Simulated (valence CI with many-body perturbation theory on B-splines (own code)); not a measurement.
# Questions on Md38+

Computed by valence CI with perturbative core correlation (CI+MBPT): three valence electrons over a frozen Dirac-Fock core [Kr] 4d10 4f14, radial functions for each j: 9 s, 9 p, 8 d, 6 f, 3 g, 1 h, with the one-electron correlation potential Σ1, the two-electron term Σ2, the three-electron term Σ3, Breit, model QED; selected CI, second order for the rest, scaled by the run's own slope (own B-spline code, finite nucleus).

No measured spectrum was set against this ion. As an estimate, large intervals hold to a few tenths of a per cent, small ones and those within an open d or f shell to about a per cent. The list stops below the first excitations out of the core.

Levels are named by their leading jj configuration (3d3/2^4 stands for four electrons in 3d with j = 3/2), which in mixed levels can hold well under half, so a name can repeat and another be missing.

Rates and lifetimes use the calculated energies. Strong lines usually hold to 10 to 20 %, long lifetimes can be off by a factor of two.

What is the ground level?

(5s^2 5p1/2) J=1/2, composition 100 % 5s2 5p 2P°, g = 0.660.

Where does the other parity begin?

At (5s 5p1/2^2) J=1/2, 702440 cm⁻¹.

How well does LS coupling describe the low levels?

Among the lowest 7 levels the leading LS term, summed over configurations, holds 76 % on average. For single configurations the figures are 76 % in LS and 99 % in jj coupling. Terms mix most in the J = 1/2 level at 702440 cm⁻¹, where the leading one holds 51 %.

Name the longest-lived excited levels whose lifetime is computed, and their main decay.

(5s^2 5p3/2) J=3/2 at 1090800 cm⁻¹ lives 32.7 ns, mostly by E1 to (5s 5p1/2^2) J=1/2.

Among levels below 2159100 cm⁻¹, which E1 lines absorb most strongly from the ground level?

to (5s 5p1/2 5p3/2) J=3/2 at 5.470 nm, f = 0.811; to (5s 5p1/2 5p3/2) J=1/2 at 5.453 nm, f = 0.630; to (5s 5p1/2^2) J=1/2 at 14.24 nm, f = 0.129.

Cost: the calculation behind this took 72 s of wall time on one thread of Arm Neoverse V2. The host was shared with other jobs, which can slow a run.
